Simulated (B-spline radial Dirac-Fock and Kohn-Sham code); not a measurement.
How the binding energies of Mt⁷¹⁺ add up

System: meitnerium as Mt⁷¹⁺, configuration [Kr] 4d2 (predicted ground configuration); nuclear rms radius 6.0196 fm (A = 277).

The run's input, task.json:

```json
{"items": [{
  "Z": 109,
  "q": 71,
  "cfg": [[1, 0, 2], [2, 0, 2], [2, 1, 6], [3, 0, 2], [3, 1, 6], [3, 2, 10], [4, 0, 2], [4, 1, 6], [4, 2, 2]],
  "A": 277,
  "rrms": 6.0196,
  "do": ["binding"]
}]}
```

Run with: `python xray_run.py task.json out`

Model: Dirac-Fock energy differences between relaxed states, corrected for Breit and QED terms. Program: a radial finite-basis atomic code. Electron correlation is not included. Energies are counted from the vacuum level.

All terms are in eV, carry their sign (relaxation lowers the binding energy) and add up to the binding energy; ⟨r⟩ is the mean radius of the orbital in the initial state.

```
subshell  −ε (Koopmans)  relaxation    Gaunt  retardation      QED  binding energy  ⟨r⟩ (bohr)
      1s       183455.7      -79.31  -989.62        96.75  -477.29               ?       0.010
      2s        40691.4      -30.40  -136.99        11.86   -89.47         40446.4       0.042
   2p1/2        39650.7      -37.50  -222.28        16.43   -16.73         39390.6       0.033
   2p3/2        30331.5      -27.38  -124.99        32.56   -13.40         30198.3       0.046
      3s        14132.6       -7.48   -32.31         3.24   -20.96         14075.1       0.111
   3p1/2        13658.4       -8.85   -49.82         3.12    -4.56         13598.3       0.103
   3p3/2        11331.5       -6.11   -28.05         7.59    -4.20         11300.8       0.124
   3d3/2        10626.2       -8.38   -21.54         2.20     1.08         10599.6       0.106
   3d5/2        10212.4       -7.42   -15.65         2.42     0.17         10191.9       0.112
      4s         6691.4       -1.10   -11.16         1.27    -6.98          6673.5       0.224
   4p1/2         6460.7       -1.31   -16.46         1.15    -1.46          6442.6       0.218
   4p3/2         5667.0       -0.90    -9.44         2.81    -1.47          5658.0       0.249
      4d         5276.1       -0.99    -5.80         1.05     0.12          5270.5       0.244
```

Problem. Which binding energy belongs in the row of 1s?

Solution. 182006.2 eV, the sum of the terms in that row (to rounding).

For the deepest level, K (1s), the Breit terms make up -0.491 % of the binding energy, QED -0.262 % and orbital relaxation -0.044 %.

Going to the tabulated ground configuration of the next ion removes an electron from N4,5 (4d), computed at 5270.5 eV. NIST lists 5360 ± 60 eV as the ionisation energy of this species (theoretical), +89.48 eV from the computed value. Where a p, d or f shell is open in either ion the computed value averages over both j values and all terms, while the table refers to the lowest levels; that difference holds spin-orbit splitting (largest in heavy or highly charged ions), term energies where several electrons share open shells, and correlation, and it can reach 10 % or more.
